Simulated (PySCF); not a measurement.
Job file and geometry (Å, from GFN2-xTB) of an NMR shielding run on `C1=C([C](=O)[GeH3])SC=C1`, C₅H₆GeOS, PySCF, GIAO PBE0/pcSseg-1 NMR shielding, non-relativistic, gas phase; density fitting, a coarse starting grid and PySCF grid level 2 are the driver's defaults:

```
$ OMP_NUM_THREADS=1 python probes_run.py task.json out

{"job": {"kind": "nmr", "xc": "PBE0", "basis": "pcSseg-1"}, "charge": 0, "multiplicity": 1}
O      1.364672     1.944575     0.869330
C      1.143347     0.826212     0.456276
Ge     2.642946    -0.474466     0.193602
C     -0.189237     0.356773     0.143464
C     -1.387797     1.018024     0.274701
C     -2.482593     0.236376    -0.122250
C     -2.109507    -1.004564    -0.550504
S     -0.417989    -1.243315    -0.475569
H      3.922841     0.192484     0.566502
H      2.470023    -1.698152     1.039531
H      2.739741    -0.955263    -1.221424
H     -1.453863     2.024510     0.646873
H     -3.503834     0.571656    -0.094568
H     -2.739427    -1.795324    -0.908055
```

Task: Write the output of this run.

Result: 
```
coarse grid: 59648 points
cycle   1  E = -2743.3814149105  dE =  8.470e-01  |g| = 1.136e+00  |ddm| = 4.033e+00
cycle   2  E = -2742.5673738902  dE =  8.140e-01  |g| = 2.215e+00  |ddm| = 3.668e+00
cycle   3  E = -2743.5047782767  dE = -9.374e-01  |g| = 4.721e-01  |ddm| = 3.381e+00
cycle   4  E = -2743.5443546353  dE = -3.958e-02  |g| = 1.141e-01  |ddm| = 5.513e-01
cycle   5  E = -2743.5456624633  dE = -1.308e-03  |g| = 4.131e-02  |ddm| = 1.547e-01
cycle   6  E = -2743.5460951620  dE = -4.327e-04  |g| = 1.840e-02  |ddm| = 7.657e-02
cycle   7  E = -2743.5461764800  dE = -8.132e-05  |g| = 4.415e-03  |ddm| = 2.024e-02
cycle   8  E = -2743.5461799297  dE = -3.450e-06  |g| = 1.908e-03  |ddm| = 5.175e-03
final grid: 124264 points
cycle   9  E = -2743.5462274419  dE =  2.291e-06  |g| = 3.620e-03  |ddm| = 7.224e-03
cycle  10  E = -2743.5462174804  dE =  9.961e-06  |g| = 7.326e-03  |ddm| = 1.223e-02
cycle  11  E = -2743.5462306728  dE = -1.319e-05  |g| = 4.798e-04  |ddm| = 8.250e-03
cycle  12  E = -2743.5462307217  dE = -4.894e-08  |g| = 5.906e-05  |ddm| = 4.255e-04
cycle  13  E = -2743.5462307223  dE = -6.194e-10  |g| = 1.767e-05  |ddm| = 7.226e-05
converged SCF energy = -2743.5462307223

GIAO shielding tensors (ppm)
atom      isotropic    diamagn.    paramagn.     s11        s22        s33       span
  0 O     -425.937     401.457    -827.395  -1211.249   -397.775    331.212   1542.461
  1 C      -25.236     243.451    -268.687   -107.821    -56.451     88.564    196.385
  2 Ge    1615.076    2755.286   -1140.210   1490.970   1652.275   1701.982    211.012
  3 C       29.469     266.481    -237.012    -38.209     29.516     97.099    135.308
  4 C       56.121     248.304    -192.183    -12.905     17.120    164.148    177.053
  5 C       53.302     254.770    -201.468    -27.180     37.070    150.015    177.195
  6 C       42.353     261.665    -219.312    -55.496     37.768    144.788    200.283
  7 S      258.360    1058.194    -799.835    129.354    220.980    424.745    295.391
  8 H       28.146      28.131       0.015     21.328     22.982     40.127     18.799
  9 H       27.307      28.429      -1.122     20.291     24.420     37.211     16.920
 10 H       27.248      28.435      -1.187     20.148     24.437     37.160     17.012
 11 H       23.774      31.916      -8.142     19.934     24.538     26.851      6.917
 12 H       24.324      29.802      -5.478     20.996     24.699     27.277      6.281
 13 H       24.090      30.778      -6.687     21.283     23.843     27.146      5.864
```

Relativistic effects, spin–orbit coupling among them, are left out; they matter for Ge and for the light atoms bonded to it.

Size and cost of the density-fitted run: 197 basis functions, 71 s wall time on 1 thread of an Arm Neoverse N1, shared host; peak memory 0.87 GiB.
